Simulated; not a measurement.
Ionisation ladder of radon, from Rn LXVII to Rn LXXXVI. Each ion is in the ground configuration listed by NIST, and IE = E(next ion) - E(this ion), with E = 0 for the bare nucleus. All-electron calculation, Dirac Kohn-Sham, relativistic LDA (MacDonald-Vosko exchange, VWN5 correlation), spin-unpolarised, spherical densities, finite nucleus; open shells fill j = l - 1/2 first; Fermi nuclear charge, rms radius 5.6915 fm. Program: a radial shooting solver on a logarithmic mesh with Libxc functionals.

species	configuration	E (hartree)	IE, Delta-SCF (eV)	-e(HOMO) (eV)	HOMO	<r> HOMO (bohr)	IE, NIST (eV)	kind	error (eV)
Rn LXVII	[Ar] 3d2	-18764.5561	7624.6	7538.4	3d3/2	0.136	7630	theory	-5.4
Rn LXVIII	[Ar] 3d1	-18484.3587	7797.7	7710.9	3d3/2	0.135	7800	theory	-2.3
Rn LXIX	[Ar]	-18197.7986	8260.8	8186.5	3p3/2	0.157	8260	theory	+0.8
Rn LXX	[Ne] 3s2 3p5	-17894.2210	8409.6	8335.1	3p3/2	0.157	8410	theory	-0.4
Rn LXXI	[Ne] 3s2 3p4	-17585.1753	8558.8	8484.1	3p3/2	0.156	8570	theory	-11.2
Rn LXXII	[Ne] 3s2 3p3	-17270.6459	8708.3	8633.5	3p3/2	0.155	8710	theory	-1.7
Rn LXXIII	[Ne] 3s2 3p2	-16950.6233	9620.0	9537.7	3p1/2	0.141	9610	theory	+10.0
Rn LXXIV	[Ne] 3s2 3p1	-16597.0942	9784.5	9702.3	3p1/2	0.141	9780	theory	+4.5
Rn LXXV	[Ne] 3s2	-16237.5195	10134.0	10059.2	3s1/2	0.150	10120	theory	+14.0
Rn LXXVI	[Ne] 3s1	-15865.1006	10279.1	10208.2	3s1/2	0.150	10290	theory	-10.9
Rn LXXVII	[Ne]	-15487.3521	21758	21558	2p3/2	0.0594	21770	theory	-11.5
Rn LXXVIII	[He] 2s2 2p5	-14687.7421	22160	21959	2p3/2	0.0591	22160	theory	+0.2
Rn LXXIX	[He] 2s2 2p4	-13873.3703	22564	22362	2p3/2	0.0587	22600	theory	-36.4
Rn LXXX	[He] 2s2 2p3	-13044.1737	22968	22766	2p3/2	0.0584	22990	theory	-21.8
Rn LXXXI	[He] 2s2 2p2	-12200.1088	26347	26106	2p1/2	0.0494	26310	theory	+37.0
Rn LXXXII	[He] 2s2 2p1	-11231.8742	26828	26588	2p1/2	0.0491	26830	theory	-1.7
Rn LXXXIII	[He] 2s2	-10245.9537	27493	27304	2s1/2	0.0603	27490	theory	+3.0
Rn LXXXIV	[He] 2s1	-9235.6044	27853	27679	2s1/2	0.0601	27903.1	theory	-50.0
Rn LXXXV	[He]	-8212.0212	110882	110011	1s1/2	0.0150	110846.3	theory	+36.2
Rn LXXXVI	1s1	-4137.1654	112578	111751	1s1/2	0.0149	112842	theory	-264.2

Reference values: NIST Atomic Spectra Database (exp. = measured, semi-emp. = semi-empirical, theory = theoretical value adopted there). Errors are taken from the NIST values before rounding. The ionisation energy per charge of the ion left behind rises most, in proportion, at Rn LXXXV ([He]), from 331.58 to 1304.5 eV. Spin polarisation and multiplet splitting are left out, so open shells lie too high by an amount that depends on their filling.

Beside tabulated values, note that spin-unpolarised runs miss the spin-polarisation part of the exchange energy of open shells.

Run times: 20 timed runs behind this took 0.02 to 0.07 s of wall time each (median 0.04 s), on one thread (processor not recorded).
